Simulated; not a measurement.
Isoelectronic series with 18 electrons, all held in the configuration [Ar], which need not be the ground one along the series. Method: Dirac Kohn-Sham, PBEsol, spin-unpolarised, spherical densities, finite nucleus; Fermi nuclear charge, rms radius of each element as measured or else 0.836 A^(1/3) + 0.57 fm; computed with a radial shooting solver on a logarithmic mesh with Libxc functionals. Total energies (hartree) and mean radii <r> (bohr):

ion    E (hartree)   3p3/2   3p1/2   3s1/2    2p3/2
As15+  -2150.10810  0.5278  0.5214  0.5313   0.1774
Sr20+  -2948.86257  0.4336  0.4268  0.4397   0.1505
Tc25+  -3881.39919  0.3680  0.3606  0.3744   0.1305
Cd30+  -4951.53442  0.3195  0.3115  0.3253   0.1152
I35+   -6163.85654  0.2821  0.2735  0.2869   0.1030
Ce40+   -7523.8380  0.2524  0.2431  0.2560  0.09306
Eu45+   -9037.9667  0.2282  0.2181  0.2305  0.08482
Er50+  -10714.0409  0.2081  0.1972  0.2090  0.07787
Ta55+  -12561.3507  0.1911  0.1794  0.1906  0.07191
Pt60+  -14591.0708  0.1765  0.1640  0.1747  0.06675
Bi65+  -16816.6821  0.1638  0.1504  0.1606  0.06224
Ra70+  -19254.3861  0.1527  0.1383  0.1481  0.05825

Time and hardware: 12 timed runs behind this took 0.05 s of wall time each, on one thread (processor not recorded).
